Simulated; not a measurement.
AuC2NO⁺, that is Au(CO)(CN) with one electron fewer. Total charge 1; doublet. Geometry PBE-D4/def2-SVP; atoms count from 1.

Cartesian coordinates in Å:
```
Au -0.0917 0.0119 0.0158
C 0.7535 1.7374 0.6952
O 1.2309 2.6921 1.0704
C -0.8294 -1.6876 -0.6647
N -1.0632 -2.7538 -1.1167
```

In the def2 sets Au takes a core potential; there is no spin–orbit coupling.

(1) Estimate the Mulliken populations from the PBE0/def2-TZVP orbitals of the program.

(2) Where does the spin sit?

(3) And the Mayer bond orders between heavy atoms (over 0.3)?

Results:

(1) 
```csv
atom,charge (e),spin (α − β),d electrons
Au1,0.69,0.37,9.30
C2,0.13,-0.02,–
O3,0.11,0.00,–
C4,-0.06,0.19,–
N5,0.13,0.45,–
```
Mulliken values depend strongly on the basis.

(2) Summed by element: Au 0.37, C 0.17, O 0.00, N 0.45, of 1 unpaired in all. Largest on single atoms: N5 0.45, Au1 0.37, C4 0.19.

(3) Au1–C2 0.74 (2.04 Å); Au1–C4 0.99 (1.97 Å); C2–O3 2.57 (1.13 Å); C4–N5 2.56 (1.18 Å).
